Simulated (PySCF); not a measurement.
Al(OSiH3)2 (AlH6O2Si2), SMILES [Al+]([O][SiH3])[O][SiH3], charge +1. Atoms are numbered in the order given.

```xyz
11

Al     0.0000     0.0000     0.0000
O      0.0000     0.0000     1.6198
Si     0.0000     0.0000     3.3402
H      0.9973     1.0198     3.7467
H      0.3845    -1.3736     3.7467
H     -1.3818     0.3538     3.7467
O      0.0000     0.0000    -1.6198
Si     0.0000     0.0000    -3.3402
H      0.9973    -1.0198    -3.7467
H      0.3845     1.3736    -3.7467
H     -1.3818    -0.3538    -3.7467
```
Charge +1, spin multiplicity 1.

Coordinates come from a PBE0-D3(BJ)/def2-SVP optimisation. The spin state was assumed, not searched. The isomer is the one that the SMILES or the coordinates give; other isomers of the formula were not compared. The values are those of a single conformer.

Level of theory: r2SCAN/def2-TZVP (PySCF).

ESP charges are fitted to the potential on shells at 1.4 to 2.0 van der Waals radii. Atomic charges (e):

```csv
atom,IAO,ESP fit,meta-Löwdin,Löwdin
Al1,1.61,1.68,1.51,[?]
O2,-0.88,-0.75,-0.81,[?]
Si3,0.89,0.48,0.77,[?]
H4,-0.11,-0.02,-0.07,[?]
H5,-0.11,-0.02,-0.07,[?]
H6,-0.11,-0.02,-0.07,[?]
O7,-0.88,-0.75,-0.81,[?]
Si8,0.89,0.48,0.77,[?]
H9,-0.11,-0.02,-0.07,[?]
H10,-0.11,-0.02,-0.07,[?]
H11,-0.11,-0.02,-0.07,[?]
```

Question: Complete the blanks. (An estimate is asked for; the answer gives what the named calculation found.)

Answer: 
- Al1, Löwdin: 0.53
- O2, Löwdin: 0.00
- Si3, Löwdin: 0.31
- H4, Löwdin: -0.03
- H5, Löwdin: -0.03
- H6, Löwdin: -0.03
- O7, Löwdin: 0.00
- Si8, Löwdin: 0.31
- H9, Löwdin: -0.03
- H10, Löwdin: -0.03
- H11, Löwdin: -0.03
